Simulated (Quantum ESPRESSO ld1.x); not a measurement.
Species: the mendelevium ion Md54+. Configuration: [Kr] 4d10 4f1.

All-electron calculation, Dirac Kohn-Sham, relativistic LDA (MacDonald-Vosko exchange, VWN5 correlation), spin-unpolarised, spherical densities, point nucleus; open shells fill j = l - 1/2 first. Program: ld1.x of Quantum ESPRESSO 7.5.

Energy parts (hartree):
part                     energy
total                 -33662.54
kinetic                44347.58
electron-nucleus      -84679.78
Hartree                 7010.99
exchange-correlation    -341.33

Orbitals (lengths in bohr, moments of r in powers of bohr; r(90%) holds 90 % of the orbital's charge):
orbital  occ.  eigenvalue (hartree)       <r^4>  <1/r>  r(90%)
1s1/2       2            -5430.2135   1.184e-07  147.2  0.0222
2s1/2       2            -1133.9849  0.00001526  38.01  0.0779
2p1/2       2            -1099.3147   8.488e-06  37.75  0.0669
2p3/2       4             -876.5062  0.00001902  25.33  0.0821
3s1/2       2             -367.8338   0.0005253  13.73   0.188
3p1/2       2             -352.5116   0.0004373  13.58   0.180
3p3/2       4             -298.9885   0.0007699  10.28   0.207
3d3/2       4             -276.4223   0.0004703  10.17   0.184
3d5/2       6             -266.1360   0.0005482  9.574   0.191
4s1/2       2             -161.9610    0.008278  6.286   0.371
4p1/2       2             -155.0384    0.007986  6.177   0.369
4p3/2       4             -137.9786     0.01237  5.033   0.411
4d3/2       4             -127.7263     0.01105  4.908   0.402
4d5/2       6             -124.4641     0.01231  4.698   0.413
4f5/2       1             -112.1544    0.008496  4.515   0.379
4f7/2       0             -111.1225    0.008909  4.437   0.384

The highest occupied level is 4f5/2 at -3051.9 eV. Summed over all electrons, <r^2> = 2.003 bohr^2, which gives a Langevin (diamagnetic) susceptibility term of -1.59 x 10^-6 cm^3/mol.

Run on one thread of a shared host, so times are rough (Intel(R) Xeon(R) Processor @ 2.60GHz): 0.73 s of CPU time, 0.76 s wall, 38 iterations on 2153 mesh points.
